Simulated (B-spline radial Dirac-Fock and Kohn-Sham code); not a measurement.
Auger decay of the 4f7/2 hole in Cf³⁺

System: the Cf³⁺ ion in the configuration [Rn] 5f8 7p1 (an excited configuration).

Input of the calculation (task.json; shells as n, l, electrons):

```json
{"items": [{
  "Z": 98,
  "q": 3,
  "cfg": [[1, 0, 2], [2, 0, 2], [2, 1, 6], [3, 0, 2], [3, 1, 6], [3, 2, 10], [4, 0, 2], [4, 1, 6], [4, 2, 10], [4, 3, 14], [5, 0, 2], [5, 1, 6], [5, 2, 10], [5, 3, 8], [6, 0, 2], [6, 1, 6], [7, 1, 1]],
  "A": 251,
  "rrms": 5.8435,
  "do": ["binding", "quiet", "decay"],
  "holes": ["K", "L1", "L2", "L3", "M1", "M2", "M3", "M4", "M5", "N1", "N2", "N3", "N4", "N5", "N6", "N7"]
}]}
```

Command: `python xray_run.py task.json out`

Method: a relativistic independent-particle model: LDA orbitals of the hole state, radiative multipoles to third order, Auger rates from the Coulomb interaction with a continuum orbital, Dirac-Fock energies. Computed with an atomic code on a B-spline grid. Kinetic energies are configuration averages from the vacuum level; the two-hole energies are estimated from single-hole states.

```tsv
transition	kinetic energy (eV)	width (meV)	share (%)
N7-O1O6	34.93	5.69	0.8
N7-O1O7	36.85	45.6	6.7
N7-O3O4	56.34	59.2	8.7
N7-O3O5	70.61	130	19.2
N7-O2O7	116.4	41.5	6.1
N7-O3P1	145.8	4.60	0.7
N7-O4O5	188.5	11.2	1.7
N7-O3P3	190.5	3.83	0.6
N7-O3O6	198.3	9.78	1.4
N7-O3O7	200.4	74.8	11.1
N7-O5O5	201.6	6.68	1.0
N7-O4P3	309.5	2.04	0.3
N7-O4O7	319.7	65.3	9.6
N7-O5P3	322.2	4.32	0.6
N7-O5O6	330.6	6.67	1.0
N7-O5O7	333.0	87.2	12.9
N7-O7P1	407.2	8.26	1.2
N7-O7P2	434.8	7.31	1.1
N7-O7P3	451.4	11.7	1.7
N7-O6O7	460.6	36.5	5.4
N7-O7O7	462.4	38.2	5.6
```

The listed channels hold 98 % of the non-radiative rate. Summed by principal shells, of 0.677 eV in all: NOO 91.8 %, NOP 7.9 %.
